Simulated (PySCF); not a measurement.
# Quadrupole couplings in [RuCp(CO)2(H2S)]+ (SMILES [O+]#[C-]->[Ru+2]1234(<-[SH2])(<-[C-]#[O+])<-[cH]5[cH]->1[cH]->2[cH-]->3[cH]->45)

Geometry (Å), atoms numbered from 1 in this order:
```xyz
18

Ru    0.0623    0.1036   -0.4208
C     0.2835   -1.0142    1.5062
C    -1.0901   -0.6019    1.3607
C    -1.1160    0.8138    1.3338
C     0.2322    1.2945    1.4171
C     1.0856    0.1501    1.5639
H     0.6393   -2.0410    1.5903
H    -1.9560   -1.2620    1.3186
H    -2.0088    1.4336    1.2440
H     0.5428    2.3378    1.4527
H     2.1692    0.1742    1.6823
C     1.6500    0.4997   -1.3687
O     2.6234    0.7386   -1.9057
C    -0.9446    1.1773   -1.6060
O    -1.5757    1.8437   -2.2771
S    -0.3417   -1.9057   -1.6609
H    -1.0769   -1.5725   -2.7495
H     0.7653   -2.1526   -2.4032
```

Total charge +1.

[PySCF 2.14 with density-fitted X2C routines: field gradients with picture change; PBE0/pcSseg-1 (x2c-TZVPall-2c with s functions decontracted on Ru, pcSseg-1 with s functions decontracted on S), two-component X2C with spin–orbit coupling (screened-nuclear two-electron part), isolated molecule, Gaussian nuclear model, PBE0-D3(BJ)/def2-SVP geometry]

Quadrupole moments (barn): 33S -0.0678, 17O -0.02558.

Task: Give Vzz, the asymmetry η and eQq/h.

Result: 
```
nucleus    atoms  Vzz (au)     η  eQq/h (MHz)
    33S      S16    -1.872  0.62         29.8
    17O  O13/O15    -0.281  0.44         1.69
```

Task: What do the heavy atoms' gradients become without picture change?

Result: 
```json
{"atoms": "Ru1", "with picture change": "1.531", "without": "1.539"}
```

Vzz in au. Without picture change the untransformed operator acts on decoupled orbitals, whose amplitude near the nucleus is too large.

Timing: the PySCF run behind this (18 atoms in its input) took 13 min (wall time) on one thread of Arm Neoverse V2, with a peak memory of 2.3 GiB. The host was shared, so the time is rough.
